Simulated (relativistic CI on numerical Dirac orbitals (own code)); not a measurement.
## Ts¹⁴⁺: q coefficients and field-shift factors

These numbers are calculated, not measured: Dirac-Coulomb-Breit CI, separate exchange-only KLI orbitals for each configuration, derivatives by finite differences, unscaled Slater integrals, QED left out (own radial code, finite nucleus).

Configuration list (outside the closed core [Xe] 4f14 5d10 5f14 6s2): 6p⁶6d³, 6p⁶6d²7s, 6p⁶6d7s², 6p⁶6d²6f, 6p⁵6d⁴, 6p⁶6d²7p, 6p⁶6d6f², 6p⁶6d7s7p. Levels of other configurations are missing.

With x = (α/α₀)² − 1 an excitation energy changes as ω = ω₀ + qx; K = 2q/ω₀ is the relative enhancement. Terms are leading LS components, so labels can repeat. The field-shift factor is F = δν/δ⟨r²⟩ for the transition from the lowest level.

Lowest level 6p⁶6d³ ⁴F3/2.

| Level | ω₀ (cm⁻¹) | q (cm⁻¹) | K | F (GHz/fm²) |
| --- | --- | --- | --- | --- |
| 6p⁶6d³ ⁴F5/2 | 55570 | 56450 | 2.03 | 85.8 |
| 6p⁶6d³ ⁴P3/2 | 62891 | 52770 | 1.68 | 104 |
| 6p⁶6d³ ²G7/2 | 69134 | 57340 | 1.66 | 96.3 |
| 6p⁶6d³ ⁴P1/2 | 69253 | 51700 | 1.49 | 122 |
| 6p⁶6d³ ²H9/2 | 70705 | 55580 | 1.57 | 90.1 |
| 6p⁶6d³ ⁴P5/2 | 97563 | 59950 | 1.23 | 114 |
| 6p⁶6d³ ⁴F7/2 | 123351 | 110000 | 1.78 | 188 |
| 6p⁶6d³ ⁴F9/2 | 129747 | 112500 | 1.73 | 187 |
| 6p⁶6d³ ⁴P3/2 | 133789 | 108400 | 1.62 | 212 |
| 6p⁶6d³ ²P1/2 | 136177 | 103000 | 1.51 | 267 |
| 6p⁶6d³ ²D5/2 | 141101 | 106200 | 1.51 | 197 |
| 6p⁶6d³ ²H11/2 | 143233 | 111800 | 1.56 | 188 |
| 6p⁶6d³ ²D5/2 | 150064 | 106800 | 1.42 | 250 |
| 6p⁶6d³ ²F7/2 | 152630 | 106400 | 1.39 | 226 |
| 6p⁶6d³ ²D3/2 | 173531 | 110200 | 1.27 | 261 |
| 6p⁶6d³ ²G9/2 | 196351 | 165800 | 1.69 | 304 |
| 6p⁶6d³ ²D3/2 | 211790 | 154800 | 1.46 | 355 |
| 6p⁶6d³ ²D5/2 | 224753 | 158300 | 1.41 | 344 |
| 6p⁶6d²7s ⁴F3/2 | 269932 | -496300 | -3.68 | 5110 |
| 6p⁶6d²7s ⁴F5/2 | 278424 | -484500 | -3.48 | 5000 |
| 6p⁶6d²7s ⁴P1/2 | 302700 | -488300 | -3.23 | 5070 |
| 6p⁶6d²7s ⁴F7/2 | 334192 | -441500 | -2.64 | 5220 |
| 6p⁶6d²7s ⁴F5/2 | 340232 | -438500 | -2.58 | 5170 |

At this charge energies of transitions that change n are usually good to better than 1 %, and those within a shell (Δn = 0) to a few per cent. Terms inside the open d or f shell come out 10 to 20 % too wide with unscaled integrals. Levels and lines within the n = 5 or 6 shells can be off by up to 10 % or somewhat more, and those that change n by about 2 %, since core polarisation is missing.
